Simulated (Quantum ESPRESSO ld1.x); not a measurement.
Results of a calculation; reference values are marked as such.
Species: Md25+. Configuration: [Xe] 4f14 5d8. Level of theory: Dirac Kohn-Sham, relativistic LDA (MacDonald-Vosko exchange, VWN5 correlation), spin-unpolarised, spherical densities, point nucleus; open shells fill j = l - 1/2 first (ld1.x of Quantum ESPRESSO 7.5).

Normalised radial functions P(r) = r R(r) (large component), r in bohr:

| r | 5p1/2 | 5p3/2 | 5d3/2 |
|---|---|---|---|
| 0.0007532 | 0.0399 | 0.0029 | 0.0001 |
| 0.001142 | 0.0556 | 0.0061 | 0.0002 |
| 0.001717 | 0.0784 | 0.0126 | 0.0005 |
| 0.002603 | 0.1132 | 0.0262 | 0.0012 |
| 0.003946 | 0.1657 | 0.0529 | 0.0030 |
| 0.005981 | 0.2426 | 0.1029 | 0.0076 |
| 0.009067 | 0.3459 | 0.1890 | 0.0199 |
| 0.01363 | 0.4554 | 0.3133 | 0.0499 |
| 0.02067 | 0.5088 | 0.4489 | 0.1210 |
| 0.03133 | 0.3676 | 0.4772 | 0.2651 |
| 0.0475 | -0.0853 | 0.2050 | 0.4855 |
| 0.072 | -0.6264 | -0.3793 | 0.6409 |
| 0.1091 | -0.4837 | -0.6492 | 0.3702 |
| 0.1641 | 0.5721 | 0.1382 | -0.4395 |
| 0.2488 | 0.8422 | 0.9455 | -0.8658 |
| 0.3771 | -0.7838 | -0.1903 | 0.2121 |
| 0.5717 | -1.6142 | -1.5422 | 1.4422 |
| 0.8667 | -0.6578 | -0.9057 | 1.0042 |
| 1.303 | -0.0650 | -0.1279 | 0.1913 |
| 1.976 | -0.0008 | -0.0026 | 0.0062 |
| 2.995 | 0.0000 | 0.0000 | 0.0000 |

5p1/2: eigenvalue -967.65 eV, 3 radial nodes at r = 0.0446, 0.134, 0.318 bohr, <r> = 0.553 bohr, 90 % of the charge inside 0.780 bohr. 5p3/2: eigenvalue -852.59 eV, 3 radial nodes at r = 0.0558, 0.156, 0.361 bohr, <r> = 0.619 bohr, 90 % of the charge inside 0.869 bohr. 5d3/2: eigenvalue -728.19 eV, 2 radial nodes at r = 0.134, 0.357 bohr, <r> = 0.648 bohr, 90 % of the charge inside 0.921 bohr.

The calculation behind this took 0.88 s of wall time on one thread of Intel Xeon at 2.6 GHz. The host was shared with other jobs.
